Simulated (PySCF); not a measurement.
A geometry optimisation on C2H10HfO3Si2.

Method: PBE0-D3(BJ)/def2-SVP geometry optimisation, gas phase, def2 core potentials past Kr (PySCF 2.14.0). Start geometry: GFN1-xTB. A driver script takes a list of jobs; this job's settings line and coordinates (Å) are shown.

Command:
```bash
OMP_NUM_THREADS=1 python probes_run.py task.json out
```

Input:
```
{"job": {"xc": "PBE0", "basis": "def2-SVP", "d3": "d3bj", "grid": 1, "maxiter": 40, "shake": 0.03, "kind": "geom"}, "charge": 0, "multiplicity": 1}
Hf    -0.115890     0.432020     0.029030
C     -0.530340     1.800750    -1.772230
C     -0.795600     1.764460     1.747620
O      1.827690     0.208540     0.119560
Si     2.173440    -1.372000     0.057660
O      0.783540    -2.268900    -0.016550
Si    -0.841880    -2.419600    -0.097260
O     -1.435180    -0.898030    -0.097960
H     -1.577930     1.878830    -1.999950
H     -0.196830     2.844830    -1.575820
H      0.009570     1.440600    -2.620090
H      0.054070     2.517720     2.040210
H     -0.970470     1.197710     2.652060
H     -1.717000     2.341450     1.638220
H      2.932150    -1.643760    -1.112620
H      2.837500    -1.666290     1.350620
H     -1.292550    -3.100600     1.076480
H     -1.200610    -3.040770    -1.341250
```

Output:
```
step   0  E = -934.16629334  max force = 0.103420
step   1  E = -934.19459184  max force = 0.014051
step   2  E = -934.19788016  max force = 0.012842
step   3  E = -934.19992987  max force = 0.010607
step   4  E = -934.20128406  max force = 0.009969
step   5  E = -934.20427818  max force = 0.017235
step   6  E = -934.20586417  max force = 0.014796
step   7  E = -934.20760781  max force = 0.005167
step   8  E = -934.20799846  max force = 0.004024
step   9  E = -934.20810680  max force = 0.002302
... (5 lines left out)
step  15  E = -934.20820272  max force = 0.000931
step  16  E = -934.20821100  max force = 0.001015
step  17  E = -934.20823986  max force = 0.000592
step  18  E = -934.20825141  max force = 0.000798
step  19  E = -934.20826625  max force = 0.000655
step  20  E = -934.20828306  max force = 0.000711
step  21  E = -934.20830115  max force = 0.000593
step  22  E = -934.20831528  max force = 0.001009
step  23  E = -934.20832070  max force = 0.000756
step  24  E = -934.20833051  max force = 0.000358
optimisation converged
```

Energies in Eh; «max force» is the largest Cartesian gradient component in Eh/bohr.

Problem. Give the first gradient maximum in eV/Å.

Solution. With 1 Eh/bohr = 51.422 eV/Å, 5.318 eV/Å.

Summary of the converged run: final energy -934.20833 Eh after 24 steps; dipole 0.49 D.

Problem. Where do the atoms end?

Solution. 0.210 Å rms from the input after alignment:
```
atom  x, y, z in Å
Hf1   -0.1593    0.7395    0.0083
C2    -0.3646    2.0024   -1.8116
C3    -0.4965    2.0014    1.8077
O4     1.5648   -0.1795    0.0648
Si5    1.9744   -1.7942    0.0605
O6     0.5670   -2.6781    0.0170
Si7   -1.0784   -2.4441   -0.0375
O8    -1.3598   -0.8019   -0.0285
H9    -1.4143    2.3042   -1.9850
H10    0.2217    2.9346   -1.6976
H11   -0.0121    1.5136   -2.7371
H12    0.3323    2.7193    1.9547
H13   -0.5999    1.4333    2.7489
H14   -1.4200    2.6005    1.6898
H15    2.7797   -2.1038   -1.1508
H16    2.7169   -2.1272    1.3049
H17   -1.6966   -3.0670    1.1626
H18   -1.6116   -3.0359   -1.2932
```

Problem. How long does this job take on an Intel Xeon at 2.50 GHz with one thread (shared host)? And the peak memory of the process?

Solution. About 28 min, with 0.84 GiB resident at the peak, the Python interpreter and its libraries included.
Labels such as C1 count atoms from 1, the log's own numbers from 0.
